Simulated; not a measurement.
Trial structure: C4H12Si (intended: SMILES CC[C@@H](C)[SiH3]), every atom displaced at random, sigma 0.10 A.

```xyz
17

C     -1.7809     1.0374    -0.5506
C     -0.3668     0.7877    -0.6250
C      0.2455    -0.1372     0.5980
C     -0.1059    -1.5434     0.0712
Si     1.9462    -0.1074     0.7041
H     -2.3162     0.9493     0.3123
H     -2.1452     0.1268    -0.9815
H     -2.1287     1.7230    -1.1143
H     -0.0669     2.0274    -0.1810
H      0.0762     0.5480    -1.5668
H      0.0034     0.1546     1.4958
H      0.1702    -2.2257     0.8439
H      0.1909    -1.7541    -1.0182
H     -1.3275    -1.8503    -0.0057
H      2.5170    -0.8817     1.4294
H      2.5202     1.3265     1.2107
H      2.5686    -0.1810    -0.6225
```
Charge 0, spin multiplicity 1.

Method: PBE0/def2-TZVP, restricted.

After 10 energy evaluations the energy has fallen by 119.2 kcal/mol and the intended bonds are there. Against the start: Newly counted as bonds: C2–H9 (1.35 → 1.10 Å). The end point (C1): minimum.

Final geometry:
Bond lengths (Å): C1–C2 1.522, C1–H6 1.094, C1–H7 1.092, C1–H8 1.093, C2–C3 1.533, C2–H9 1.096, C2–H10 1.097, C3–C4 1.528, C3–Si5 1.885, C3–H11 1.100, C4–H12 1.093, C4–H13 1.095, C4–H14 1.093, Si5–H15 1.490, Si5–H16 1.490, Si5–H17 1.491; angles (°): C2–C1–H6 111.0, C2–C1–H7 112.0, C2–C1–H8 110.9, H6–C1–H7 107.7, H6–C1–H8 107.7, H7–C1–H8 107.4, C1–C2–C3 114.3, C1–C2–H9 108.7, C1–C2–H10 109.3, C3–C2–H9 109.3, C3–C2–H10 109.0, H9–C2–H10 105.9, C2–C3–C4 113.0, C2–C3–Si5 110.7, C2–C3–H11 108.0, C4–C3–Si5 110.6, C4–C3–H11 108.4, Si5–C3–H11 105.8, C3–C4–H12 111.7, C3–C4–H13 111.0, C3–C4–H14 111.8, H12–C4–H13 107.5, H12–C4–H14 107.2, H13–C4–H14 107.5, C3–Si5–H15 110.7, C3–Si5–H16 110.8, C3–Si5–H17 110.2, H15–Si5–H16 108.6, H15–Si5–H17 108.1, H16–Si5–H17 108.2.

Another start of this set ends 10.6 kcal/mol lower at this level (C[SiH2]C(C)C; C1). Bonds are judged by distance (1.2 times the sum of covalent radii, 1.32 for bridging hydrogen, 1.5 where pieces are held stiffly; atoms across a flat four-ring of two O, N, S or halogen bridges, and doubly bridged s-block atoms, are not joined).
